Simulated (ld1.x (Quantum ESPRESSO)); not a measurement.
**Np: one change to a TM semilocal potential, before and after**

ld1.x (Quantum ESPRESSO) 7.5 input, shortened:

```
&input
   title='Np', zed=93., rel=1, dft='PBE', iswitch=3,
   config='[Rn] 5f4 6d1 7s0 7p0'
 /
 &inputp
   pseudotype=1, tm=.true., lloc=0,
   nlcc=.true.
 /
4
6P  2  1   6.00   0.00  3.10  3.10  0.0
6D  3  2   1.00   0.00  3.85  3.85  0.0
5F  4  3   4.00   0.00  1.20  1.20  0.0
7S  1  0   0.00   0.00  2.70  2.70  0.0
 &test
   configts(1)='5f4 6p6 6d1 7s0 7p0'
 /
```

Change: all radii but the core radius scaled by about 0.88 (s 2.38, p 2.74, d 3.40, f 1.06 bohr).

Cutoffs: the cutoffs (Ry, on a coarse ladder) from which the occupation-weighted sum of valence levels, in a spherical-Bessel basis at the reference potential, stays within 10 and 1 mRy of its value at 400 Ry; they do not see the model core or the augmentation charge, which bear on the density cutoff. Errors are all-electron minus pseudo energies relative to the spin-unpolarised reference configuration.

Q: How do hardness, ghosts and transferability respond?

A: The potential gets harder (140 Ry and 160 Ry → 160 Ry and 180 Ry); the bound ghosts move from p to p, s; of the 7 tests that both files solve, the error grows in 6 and shrinks in 1 by more than 15 % and 0.3 meV (median size 12.9 → 20.4 meV). A smaller radius makes the pseudo-wave follow the all-electron one further in, where it bends more sharply, so more plane waves are needed. A semilocal file is local in each channel, so a ghost entry of none says nothing of the separable form that plane-wave codes build from it.

```csv
quantity,base,changed
"cutoff, loose",140 Ry,160 Ry
"cutoff, tight",160 Ry,180 Ry
loose cutoff by channel (10 mRy a level),"p 10 Ry, d 8 Ry, f 110 Ry","p 10 Ry, d 8 Ry, f 140 Ry"
bound ghosts,p,"p, s (extra level of the local part)"
"error for 5f4 6p6 6d1 7s2 7p0, meV [ΔE -19.07 eV]",+17,+61
"error for 5f4 6p6 6d1 7s1 7p0, meV [ΔE -12.25 eV]",+6.1,+17
"error for 5f4 6p6 6d0 7s0 7p0, meV [ΔE 18.35 eV]",-11,-19
"error for 5f3 6p6 6d0 7s0 7p0, meV [ΔE 52.55 eV]",+150,+78
"error for 5f4 6p6 6d0 7s2 7p0, meV [ΔE -13.69 eV]",-13,-20
"error for 5f5 6p6 6d1 7s0 7p0, meV [ΔE -11.76 eV]",-35,-50
"error for 5f5 6p6 6d0 7s1 7p0, meV [ΔE -13.79 eV]",+4.9,+17
```

Base: These tests converged, but a pseudo level misses the all-electron one widely, so the file describes the atom poorly there or has found another state: 5f3 6p6 6d0 7s0 7p0: empty 7p by 15.0 eV. Changed file: These tests converged, but a pseudo level misses the all-electron one widely, so the file describes the atom poorly there or has found another state: 5f3 6p6 6d0 7s0 7p0: empty 7p by 15.0 eV (a node warning on the way). A true bound ghost makes a file unfit for plane-wave use even where its test errors are small: the radial tests pick states by their node count and pass the ghost by.

Cost: two timed runs behind this took 2.3 s of wall time each, on one thread (processor not recorded).
